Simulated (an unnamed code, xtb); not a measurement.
One start, two levels: O3Ti2, start arrangement: trapezoid, atoms in the order Ti-Ti-O-O-O.

```xyz
5

Ti     0.7829    -1.6252     1.1932
Ti    -0.9586    -0.5677     0.9690
O      0.6751    -0.1225    -0.1862
O     -1.0665     0.9351    -0.4104
O      0.5673     1.3803    -1.5656
```
Charge 0, spin multiplicity 1.

With GFN2-xTB in xtb 6.7.1 the first stationary point (minimum) lies 13.38 eV below the start; the atoms rearrange to a network that is planar, 5 bonds (1 O with 1 neighbour, 2 O with 2 neighbours, 1 Ti with 2 neighbours, 1 Ti with 3 neighbours); point group Cs.

What does B3LYP (VWN5)-D3(BJ)/def2-TZVP, restricted in the unnamed code give from the same start?

A different structure: the first stationary point (first-order saddle, 310i cm⁻¹; Cs, probably held by the symmetry of the start) lies 7.46 eV below the start; after following the imaginary mode down by a further 0.63 eV, the atoms rearrange to a network that is three-dimensional, 5 bonds (1 O with 1 neighbour, 2 O with 2 neighbours, 1 Ti with 2 neighbours, 1 Ti with 3 neighbours); point group C1.
Distances (Å): Ti1–Ti2 2.367, Ti1–O3 1.755, Ti2–O3 1.917, Ti2–O4 1.722, O4–O5 1.316; angles (°): Ti2–Ti1–O3 52.9, Ti1–Ti2–O3 46.9, Ti1–Ti2–O4 103.2, O3–Ti2–O4 125.4, Ti1–O3–Ti2 80.1, Ti2–O4–O5 168.5. The multiplicity was held at 1; other spin states were not compared, and one may lie lower.
B3LYP (VWN5)-D3(BJ): Another start of this set ends 8.03 eV lower at this level (three-dimensional, 7 bonds (3 O with 2 neighbours, 2 Ti with 4 neighbours); D3h). Bonds are judged by distance (1.2 times the sum of covalent radii, 1.32 for bridging hydrogen, 1.5 where pieces are held stiffly; atoms across a flat four-ring of two O, N, S or halogen bridges, and doubly bridged s-block atoms, are not joined).
